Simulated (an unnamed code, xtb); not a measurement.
PBE against PBE0 for C3H10Si, multiplicity 1. Each level is taken at its own relaxed geometries (xtb for GFN2-xTB; the unnamed code for the rest; where no basis is named, def2-TZVP; DFT functionals carry a dispersion term only where D3 is named).

The structure compared is the lowest at PBE0 among those that both levels reach and that pass the checks made (modes over 15 cm⁻¹, clear bonding, no singlet with degenerate open orbitals and, where defined, T1 under 0.022 for singlets or 0.03 for open shells and <S²> within 0.1 of the pure value). Its geometry at PBE:

```xyz
14

C     -1.1140    -1.1986    -0.7328
C      1.5343    -0.5550     0.7433
C     -0.5651     1.6780     0.2823
Si     0.2095     0.1095    -0.4235
H     -1.8808    -0.8304    -1.4302
H     -0.6772    -2.1105    -1.1659
H     -1.6187    -1.4797     0.2042
H      2.0094    -1.4577     0.3316
H      2.3241     0.1915     0.9133
H      1.1038    -0.8180     1.7216
H     -1.0543     1.4775     1.2477
H      0.1943     2.4569     0.4456
H     -1.3240     2.0878    -0.4005
H      0.8588     0.4489    -1.7365
```
Charge 0, spin multiplicity 1.

```csv
quantity,GFN2-xTB,PBE,PBE0
CC[SiH2]C (Cs) above C[SiH](C)C (C3v) (kcal/mol),-3.6,12.6,(withheld)
CC(C)[SiH3] (Cs) above C[SiH](C)C (C3v) (kcal/mol),-8.7,23.7,(withheld)
CCC[SiH3] (Cs) above C[SiH](C)C (C3v) (kcal/mol),-9.0,22.3,(withheld)
mean C–H bond (Å),1.086,1.100,(withheld)
mean C–Si bond (Å),1.903,1.886,(withheld)
mean Si–H bond (Å),1.475,1.504,(withheld)
highest mode (cm⁻¹),3046,3051,(withheld)
harmonic zero-point energy (kcal/mol),74.14,72.41,(withheld)
```

Task: Estimate the withheld PBE0 values from the levels shown.

Result: 
- CC[SiH2]C (Cs) above C[SiH](C)C (C3v) (kcal/mol), PBE0: 12.7
- CC(C)[SiH3] (Cs) above C[SiH](C)C (C3v) (kcal/mol), PBE0: 23.8
- CCC[SiH3] (Cs) above C[SiH](C)C (C3v) (kcal/mol), PBE0: 22.4
- mean C–H bond (Å), PBE0: 1.093
- mean C–Si bond (Å), PBE0: 1.875
- mean Si–H bond (Å), PBE0: 1.495
- highest mode (cm⁻¹), PBE0: 3132
- harmonic zero-point energy (kcal/mol), PBE0: 74.46

PBE − PBE0: CC[SiH2]C (Cs) above C[SiH](C)C (C3v) (kcal/mol) -0.1; CC(C)[SiH3] (Cs) above C[SiH](C)C (C3v) (kcal/mol) -0.1; CCC[SiH3] (Cs) above C[SiH](C)C (C3v) (kcal/mol) 0.0; mean C–H bond (Å) +0.007; mean C–Si bond (Å) +0.011; mean Si–H bond (Å) +0.009; highest mode (cm⁻¹) -81; harmonic zero-point energy (kcal/mol) -2.04.

Energy differences are electronic, without zero-point terms. The ab initio and DFT runs are restricted. Only some starts were tried; other isomers or loose complexes may lie lower. Modes are matched by rank, not by symmetry. 

PBE0 is itself an approximate functional, so these are differences between two approximations. Differences are taken before rounding.
Bonds are judged by distance (1.2 times the sum of covalent radii, 1.32 for bridging hydrogen, 1.5 where pieces are held stiffly; atoms across a flat four-ring of two O, N, S or halogen bridges, and doubly bridged s-block atoms, are not joined).
